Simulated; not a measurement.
Input:

```yaml
crystal:
  periodic: [false, false, false]
  atoms:
    - { symbol: Sn, position_ang: [0.200332, -0.053407, 0.52906] }
    - { symbol: H, position_ang: [-0.472804, -0.259397, 2.104123] }
    - { symbol: C, position_ang: [2.337327, 0.040229, 0.275996] }
    - { symbol: H, position_ang: [2.787862, -0.906635, 0.629109] }
    - { symbol: H, position_ang: [2.552021, 0.18205, -0.79956] }
    - { symbol: H, position_ang: [2.736108, 0.893803, 0.856223] }
    - { symbol: Cl, position_ang: [-0.724695, 1.945452, -0.356368] }
    - { symbol: Cl, position_ang: [-0.61135, -1.842096, -0.803882] }
basis:
  gaussian: { orbitals: def2-SVP }
hamiltonian:
  xc: pbe
neb:
  order_check: false
  images: 5
  f_tol: 0.05
  max_iterations: 60
  initial_path: linear
  final_atoms:
    - { symbol: Sn, position_ang: [-1.08960903, -0.15274798, 0.30294988] }
    - { symbol: H, position_ang: [1.87695127, 0.06586425, 1.9476291] }
    - { symbol: C, position_ang: [2.25798227, 0.08497444, 0.90782368] }
    - { symbol: H, position_ang: [1.97853436, -0.84637257, 0.3777184] }
    - { symbol: H, position_ang: [1.85732446, 0.96408488, 0.36627826] }
    - { symbol: H, position_ang: [3.36245897, 0.15865393, 0.9341252] }
    - { symbol: Cl, position_ang: [-0.84940467, 1.71495193, -1.2136643] }
    - { symbol: Cl, position_ang: [-0.58943662, -1.98940989, -1.18815922] }
```

Launched with:

```bash
$ dft run input.yaml --threads 2 --pin off --max-ram 3072MiB --backend cpu --events-out ev --progress --plain --runs-dir out
```

Hardware: 2 threads of Intel(R) Xeon(R) 6975P-C (Granite Rapids), with other jobs on the host.

Question: Roughly how long does this run take, and how much memory?

Answer: 2 min, with a peak of 0.15 GiB, for 28 band iterations.
